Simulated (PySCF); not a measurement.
Isomers of C4H6GeO. The calculation used PySCF 2.14.0, PBE0-D3(BJ)/def2-SVP geometry optimisation, gas phase. One conformer each; no zero-point energy, no entropy. No frequencies were run at this level. Point groups hold within 0.08 Å.

Question: Rank from lowest to highest electronic energy at this level (kcal/mol).
A. `[GeH3][c]1ccco1`
B. `[CH2:1]=[C:2]1[CH:3]=[C:4]1[O:5][GeH3:6]` with C3–C4–O5–Ge6 180°

Answer: A (0.0), B (51.2).

As drawn, the lower has an aromatic ring, which the higher lacks; the higher has a three-membered ring and a C=C bond outside aromatic rings, which the lower lacks.

| SMILES | E (Eh) | E rel (kcal/mol) | dipole (D) | point group | A, B, C (MHz) |
| --- | --- | --- | --- | --- | --- |
| [GeH3][c]1ccco1 | -2307.27776 | 0.0 | 0.79 | Cs | 8370, 1256, 1107 |
| C=C1C=C1[O][GeH3] | -2307.19622 | 51.2 | 2.57 | Cs | 5351, 1277, 1045 |

Time and hardware: of two timed runs behind this (PBE0-D3(BJ)/def2-SVP geometry optimisation; inputs of 12 atoms), the shorter took 61 s of wall time and the longer 2.4 min, on one thread of Arm Neoverse V2 (where recorded). Some hosts were shared, so the times are rough.
